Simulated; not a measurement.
Breaking the Si3–H4 bond in H4SiSn (SMILES [SiH3][SnH]) (multiplicity 1 held, fragments rigid). Energies count from the point at 1.489 Å.
Geometry at that point (charge 0, multiplicity 1):
| atom | x (Å) | y (Å) | z (Å) |
|---|---|---|---|
| Sn | 0.0224 | 0.5398 | 0.4343 |
| H | -0.4134 | 1.5187 | -0.9877 |
| Si | -0.0383 | -1.6023 | -1.1589 |
| H | 0.9401 | -1.4462 | -2.2703 |
| H | -1.3883 | -1.7535 | -1.7684 |
| H | 0.2796 | -2.8778 | -0.4649 |

| level | energy at R = 4.764 Å (kJ/mol) | cost |
|---|---|---|
| R-HF/def2-SVP | 668.8 | - |
| U-HF/def2-SVP | 278.8 | - |
| R-MP2/def2-SVP | 474.2 | - |
| U-MP2/def2-SVP | 334.4 | - |
| R-SCS-MP2/def2-SVP | 442.7 | - |
| U-SCS-MP2/def2-SVP | 345.0 | - |
| R-CCSD/def2-SVP | 388.9 | - |
| U-CCSD/def2-SVP | 344.9 | - |
| R-CCSD(T)/def2-SVP | 290.5 | - |
| U-CCSD(T)/def2-SVP | 343.8 | - |
| R-CCSDT/def2-SVP | 342.2 | - |
| R-CCSDT(Q)/def2-SVP | 339.6 | - |
| CASSCF(2,2)/def2-SVP | 330.3 | - |
| SC-NEVPT2 on CASSCF(2,2)/def2-SVP | 338.1 | ×1 |
| FIC-NEVPT4(SD) on CASSCF(2,2)/def2-SVP | 347.4 | ×1 |
| FIC-MRCISD on CASSCF(2,2)/def2-SVP | 350.3 | - |
| FIC-MRCISD+Q on CASSCF(2,2)/def2-SVP | 349.5 | ×1 |

The rows run from 278.8 (U-HF/def2-SVP) to 668.8 kJ/mol (R-HF/def2-SVP). In def2-SVP the value moves U-HF 278.8, U-MP2 334.4, U-CCSD 344.9, U-CCSD(T) 343.8, a shift of 64.9 from U-HF to U-CCSD(T). At this long bond R-CCSD (388.9) ends too high and R-CCSD(T) (290.5) falls too low, against 338.1 to 350.3 kJ/mol from the NEVPT and MRCI rows: both are failures of these methods on a closed-shell reference, not the bond's true energy.

Restricted levels (R-, RO-) in cc, def2 and unpolarised 6-31G sets keep to the state of the molecule at rest. U- levels take the lowest unrestricted solution at each point, which mixes spins at long bonds. Active spaces are followed from a long bond inwards. Curves can end on different states.

Correlated levels freeze the cores. Filled d and f shells under p-block atoms count as core.

Doubts at one or more of the structures used: a restricted determinant that unrestricted orbitals would lower (R-HF/def2-SVP, R-MP2/def2-SVP, R-SCS-MP2/def2-SVP, R-CCSD/def2-SVP, R-CCSD(T)/def2-SVP, R-CCSDT/def2-SVP, R-CCSDT(Q)/def2-SVP); a spin-contaminated determinant (U-HF/def2-SVP, U-MP2/def2-SVP, U-SCS-MP2/def2-SVP, U-CCSD/def2-SVP, U-CCSD(T)/def2-SVP); other coupled-cluster roots lie near (R-CCSD/def2-SVP, R-CCSD(T)/def2-SVP, R-CCSDT/def2-SVP, R-CCSDT(Q)/def2-SVP); T1 above 0.05 (R-CCSD/def2-SVP, U-CCSD/def2-SVP, R-CCSD(T)/def2-SVP, U-CCSD(T)/def2-SVP, R-CCSDT/def2-SVP, R-CCSDT(Q)/def2-SVP).

Codes used: the program with Gaussian orbitals. Each number belongs to the level named beside it. In def2 rows elements past Kr take small-core potentials, without spin–orbit coupling.

Costs are rough ratios of core time to FIC-NEVPT4(SD) on CASSCF(2,2)/def2-SVP (about 3 s over the structures, on one shared machine); a dash marks a level with no comparable run of its own.
